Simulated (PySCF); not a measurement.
Geometry (Å), X unknown:
```csv
atom,x,y,z
X1,0.01,0.00,0.00
Cl2,2.35,-0.03,-0.01
C3,0.02,1.95,0.00
N4,0.02,3.11,-0.01
C5,0.00,4.51,-0.02
H6,0.82,4.89,-0.64
H7,0.12,4.89,1.01
H8,-0.96,4.87,-0.42
Cl9,-2.33,0.02,0.02
C10,-0.01,-1.96,0.01
N11,-0.01,-3.12,0.02
C12,-0.02,-4.52,0.02
H13,-0.08,-4.90,-1.01
H14,-0.88,-4.89,0.59
H15,0.91,-4.89,0.49
```

Total charge 0, multiplicity 1, PBE0-D3(BJ)/def2-SVP geometry.

GIAO shieldings of the other atoms, PBE0, x2c-TZVPall-2c with free s on X and pcSseg-1 elsewhere, two-component X2C with screened spin–orbit coupling, gas phase (PySCF).

```csv
atoms,spin-free (ppm),with spin–orbit (ppm)
Cl2/Cl9,1115.9,1125.4
N4/N11,95.0,94.7
C3/C10,28.7,43.5
C5/C12,157.1,157.4
H6/H7/H8/H13/H14/H15,27.94,27.92
```

The difference holds spin–orbit coupling and the nuclei's own spin-dependent field terms, which count from fluorine on.

Q: What is X, and roughly what is its own shielding with spin–orbit coupling?

A: X is platinum (Pt); σ = 6907 ppm at X1. The compound is `C[N+]#[C-]->[Pt]([Cl])([Cl])<-[C-]#[N+]C`, C$_{4}$H$_{6}$Cl$_{2}$N$_{2}$Pt.

Timing: of two timed runs behind this (inputs of 15 atoms), the shorter needed 3.4 min of wall time and the longer 15 min, on one thread of Arm Neoverse V2. The hosts were shared, so the times are rough.
